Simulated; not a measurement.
Input file:

```yaml
crystal:
  periodic: [false, false, false]
  atoms:
    - { symbol: B, position_ang: [0.087926, -0.422934, -0.407389] }
    - { symbol: Cl, position_ang: [-0.013888, -0.360734, 2.649352] }
    - { symbol: "N", position_ang: [1.333006, -0.06072, -0.93176] }
    - { symbol: H, position_ang: [2.212637, -0.429075, -0.569717] }
    - { symbol: H, position_ang: [1.428175, 0.640851, -1.678484] }
    - { symbol: O, position_ang: [-1.116599, 0.042013, -0.857816] }
    - { symbol: H, position_ang: [-1.847304, -0.278727, -0.303489] }
    - { symbol: H, position_ang: [-0.090953, 0.022627, 3.932803] }
magnetization:
  spin_polarized: true
  initial_magnetization: 1
basis:
  gaussian: { orbitals: def2-SVP }
hamiltonian:
  xc: pbe
  dispersion: d4
relax:
  f_tol: 0.03
  max_steps: 50
```

Run as:

```bash
$ dft run input.yaml --threads 2 --pin off --max-ram 3072MiB --backend cpu --events-out ev --progress --plain --runs-dir out
```

Hardware: 2 threads of Arm Neoverse V1 (shared host).

Question: Roughly how long does this run take, and how much memory?

Answer: 89 s, with a peak of 0.16 GiB, for 50 ionic steps.
